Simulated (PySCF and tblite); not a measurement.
Values are calculated unless marked as measured or tabulated.
Stationary points of C₅H₇FSi at GFN2-xTB, in Å:

Structure A

```
 1 F    -3.019   -0.958    0.428
 2 Si   -1.944    0.193    0.070
 3 C    -0.220   -0.642    0.178
 4 C     0.663    0.065    1.141
 5 C     1.711    0.592    0.488
 6 C     1.625    0.236   -0.905
 7 C     0.525   -0.509   -1.101
 8 H    -2.147    1.210    1.088
 9 H    -2.291    0.609   -1.278
10 H    -0.398   -1.683    0.455
11 H     0.448    0.134    2.192
12 H     2.508    1.176    0.913
13 H     2.351    0.522   -1.646
14 H     0.189   -0.945   -2.024
```

Structure B

```
 1 F    -2.812   -0.767   -0.712
 2 Si   -1.885    0.205    0.181
 3 C    -0.195   -0.668    0.380
 4 C     0.698    0.224    1.157
 5 C     1.668    0.693    0.351
 6 C     1.521    0.108   -0.953
 7 C     0.461   -0.721   -0.948
 8 H    -2.584    0.305    1.454
 9 H    -1.774    1.442   -0.571
10 H    -0.366   -1.643    0.834
11 H     0.542    0.456    2.194
12 H     2.448    1.384    0.619
13 H     2.179    0.306   -1.781
14 H     0.099   -1.324   -1.760
```

The path came from a restrained scan, a climbing-image band and a saddle search at GFN2-xTB; energies are PBE0/pcSseg-1 + D3(BJ)//GFN2-xTB, thermal terms GFN2-xTB.

Q: Which structure is a saddle point, and along which motion?

A: A: one imaginary mode (56i cm⁻¹ at GFN2-xTB, mostly on F1, Si2), along the rotation about the Si2–C3 bond (torsion F1–Si2–C3–C4 from 178° to 295°, rising).

Q: Give their symmetry and energies above the lowest.

A: A Cs, 4.1 kcal/mol; B C1, 0.0 kcal/mol.

Timing: the calculation behind this (14 atoms in its input) needed 31 s of wall time on one thread of Arm Neoverse V2, with a peak memory of 0.82 GiB. The host was shared with other jobs, which can slow a run.
